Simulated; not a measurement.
CH5AlB, SMILES `C[B-][AlH2]` (excited triplet) (charge -1, multiplicity 3). This triplet is an excited state, 0.15 eV above the relaxed singlet at the level frozen-core SC-NEVPT2@CASSCF(2e,2o)/aug-cc-pVTZ.

Cartesian coordinates (Å):
SMILES: C[B-][AlH2]
```xyz
8

C     -1.5530    -0.1261    -0.1071
B     -0.1296     0.4084     0.3225
Al     1.8704     0.1946     0.3364
H     -1.5258    -1.0580    -0.6968
H     -2.1904    -0.3260     0.7653
H     -2.0987     0.6116    -0.7116
H      2.8840     1.2409     1.0476
H      2.7486    -1.0133    -0.3355
```
Charge -1, spin multiplicity 3.

Task: Give the natural occupations of the active orbitals, the CASSCF energy and the corrected energy for frozen-core SC-NEVPT2@CASSCF(6e,6o)/aug-cc-pVTZ // B3LYP-D3(BJ)/def2-TZVPD.

Result: 
The natural occupations comes out as 1.98, 1.98, 1.00, 1.00, 0.02, 0.02 and the CASSCF energy is -307.3641 Ha. The corrected energy comes out as -307.6846 Ha.
